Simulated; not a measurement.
Pu III, configuration [Rn] 5f6. All-electron calculation, scalar-relativistic Kohn-Sham, BLYP, spin-polarised, spherical densities, finite nucleus; open shells are filled with parallel spins first (spin-orbit coupling, left out, can overturn this in heavy ions); Fermi nuclear charge, rms radius 5.8948 fm. Program: a radial shooting solver on a logarithmic mesh with Libxc functionals.

Normalised radial functions P(r) = r R(r), r in bohr:

```
   r/bohr * 5d down, o 6p up (the largest magnitude, 1.27, reaches the edge; | marks zero, & curves that meet)
 0.002009                             &
  0.00232                             &
 0.002701                             &
 0.003119                             &
 0.003632                             &
 0.004194                             &
 0.004844                             *o
 0.005639                             *o
 0.006512                             *o
 0.007581                             *o
 0.008755                             *o
  0.01019                             * o
  0.01177                             * o
  0.01359                             |*o
  0.01583                             |* o
  0.01828                             |* o
  0.02128                             | *o
  0.02457                             | *o
  0.02861                             |  *o
  0.03304                             |  o*
  0.03816                             |  o *
  0.04442                             | o   *
   0.0513                             |o      *
  0.05972                             o        *
  0.06897                           o |         *
  0.08029                          o  |          *
  0.09273                         o   |         *
   0.1071                        o    |        *
   0.1247                         o   |     *
    0.144                           o | *
   0.1676                         *   o
   0.1936                    *        |  o
   0.2254                *            |     o
   0.2603              *              |      o
   0.3006               *             |     o
   0.3499                    *        | o
   0.4041                           o*|
   0.4704                      o      |        *
   0.5433                   o         |                *
   0.6325                   o         |                       *
   0.7305                       o     |                          *
   0.8436                             o                         *
   0.9821                             |      o              *
    1.134                             |            o   *
     1.32                             |           *    o
    1.525                             |      *           o
    1.775                             |   *             o
     2.05                             | *            o
    2.368                             |*          o
    2.756                             *       o
    3.183                             *    o
    3.706                             *  o
     4.28                             *o
    4.982                             &
    5.754                             &
```

5d down: eigenvalue -116.89 eV, 2 radial nodes at r = 0.152, 0.412 bohr, <r> = 0.842 bohr, 90 % of the charge inside 1.23 bohr. 6p up: eigenvalue -36.388 eV, 4 radial nodes at r = 0.0578, 0.164, 0.377, 0.852 bohr, <r> = 1.76 bohr, 90 % of the charge inside 2.54 bohr.

Cost: the calculation behind this took 0.45 s of wall time on one thread (processor not recorded).
